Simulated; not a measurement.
Reactions of C2H8BClSi (`CBC([SiH3])Cl`).

Gas-phase electronic energies from the program, PBE0-D4/def2-TZVP geometries. CBS: MP2 limit from def2 TZ/QZ plus the TZ coupled-cluster correction, frozen cores. This one scheme is used for every species. Triplets are unrestricted, without spin–orbit coupling. One conformer a species, not always the lowest. Close contacts that the SMILES don't draw, and that count in the energies: Cl···B 2.39 Å in `CBC(F)Cl`; Cl···B 2.32 Å in `CB([SiH3])CCl`.

```
                                                 reaction  CCSD/CBS(def2) (kJ/mol)
                `CBC([SiH3])Cl` + H–F → `CBC(F)Cl` + SiH₄                       88
                        `CBC([SiH3])Cl` → `CB([SiH3])CCl`                       22
`CBC([SiH3])Cl` + `C[SiH3]` → `[SiH3]CC([SiH3])Cl` + `BC`                       71
     `CBC([SiH3])Cl` → `BC([SiH3])Cl` + `[CH2]` (triplet)                      477
```

Q: Give the CCSD(T)/CBS values in the same order. (Estimate.)

A: The calculation gave: 88, 20, 71, 488 kJ/mol.

Largest T1 diagnostic: 0.012, for `CB([SiH3])CCl`.

Wall times of runs on species here: PBE0-D4/def2-TZVP relaxation (10 runs), 0.76 to 69 s each. They ran on 2 to 4 threads of various AMD EPYC, Arm Neoverse and Intel Xeon processors (where recorded), plus one NVIDIA H100 GPU for one of the runs. Some shared hosts and GPUs; development build.
